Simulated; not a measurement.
Ionisation ladder of ruthenium, from Ru VII to Ru IX. Each ion is in the ground configuration listed by NIST, and IE = E(next ion) - E(this ion). Calculated with a radial shooting solver on a logarithmic mesh with Libxc functionals: Dirac Kohn-Sham, PBE, spin-unpolarised, spherical densities, point nucleus; open shells fill j = l - 1/2 first.

| species | configuration | E (hartree) | IE, Delta-SCF (eV) | -e(HOMO) (eV) | HOMO | <r> HOMO (bohr) | IE, NIST (eV) | kind | error (eV) |
|---|---|---|---|---|---|---|---|---|---|
| Ru VII | [Kr] 4d2 | -4522.89276 | 93.146 | 84.423 | 4d3/2 | 1.26 | 93 | theory | +0.146 |
| Ru VIII | [Kr] 4d1 | -4519.46971 | 111.16 | 102.01 | 4d3/2 | 1.22 | 110 | theory | +1.2 |
| Ru IX | [Kr] | -4515.38480 | 178.50 | 167.88 | 4p3/2 | 1.04 | 178.41 | semi-emp. | +0.1 |

Reference values: NIST Atomic Spectra Database (exp. = measured, semi-emp. = semi-empirical, theory = theoretical value adopted there). The ionisation energy per charge of the ion left behind rises most, in proportion, at Ru IX ([Kr]), from 13.895 to 19.833 eV. Spin polarisation and multiplet splitting are left out, so open shells lie too high by an amount that depends on their filling.

Beside tabulated values, note that spin-unpolarised runs miss the spin-polarisation part of the exchange energy of open shells.

Timing: 4 timed runs behind this took 0.11 to 3.6 s of wall time each, on one thread (processor not recorded).
